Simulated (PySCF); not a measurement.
Computed with PBE-D3(BJ)/def2-TZVP // B3LYP-D3(BJ)/def2-TZVP in PySCF. Isolated molecules, 0 K electronic values unless said otherwise. Delta-SCF ions had no search for a lower state. 

Reference species (SMILES): `N[SiH]=C=[SiH2]` (neutral, multiplicity 1).

```json
{
  "S1 oscillator strength": "0.000",
  "vertical ionisation energy (Delta-SCF)": "7.60 eV"
}
```

Changed species: `N=C1[SiH2][SiH2]1`.

Problem. Give the shifts of the S1 oscillator strength and vertical ionisation energy (Delta-SCF).

Solution. the S1 oscillator strength stays essentially unchanged; the vertical ionisation energy (Delta-SCF) rises by 0.61 eV, to 8.21 eV.
